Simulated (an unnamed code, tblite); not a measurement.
Forces on Cu(CO)(vinyl) (C₃H₃CuO) at its r2SCAN-D4/def2-SVP geometry. The state is a singlet with charge 0.

The xTB rows come from tblite.

GFN1-xTB (tblite), largest force 1.52 eV/Å:

```xyz
8
positions Å, forces eV/Å
Cu    0.662    0.890   -0.130    0.085    0.111   -0.020
C     1.403    2.307   -0.970    0.628    1.199   -0.702
O     1.864    3.203   -1.502   -0.384   -0.739    0.435
C    -0.127   -0.593    0.744   -0.323   -0.434    0.066
C    -1.046   -1.410    0.189   -0.008   -0.119    0.188
H     0.146   -0.855    1.782   -0.240   -0.189   -0.191
H    -1.416   -1.275   -0.837    0.117   -0.116    0.452
H    -1.486   -2.266    0.725    0.126    0.287   -0.228
```

GFN2-xTB (tblite), largest force 1.19 eV/Å:

```
Cu 0.623 0.960 -0.328
C -0.164 -0.210 0.023
O -0.074 -0.177 0.135
C -0.608 -0.585 -0.285
C 0.061 -0.130 0.356
H -0.213 -0.165 -0.171
H 0.190 -0.080 0.548
H 0.185 0.387 -0.277
```

PBE-D4/def2-TZVP (unnamed code), largest force 0.43 eV/Å:

```
Cu 0.010 -0.018 0.054
C -0.135 -0.256 0.150
O 0.176 0.337 -0.200
C -0.102 -0.178 0.090
C -0.055 -0.035 -0.057
H 0.005 0.073 -0.118
H 0.045 -0.016 0.123
H 0.057 0.094 -0.042
```

Wall-clock times with 8 atoms in the input: PBE-D4/def2-TZVP single point in the unnamed code, 1.9 s on 4 threads on Arm Neoverse V2. The hosts were shared with other jobs. The unnamed code was a development build.
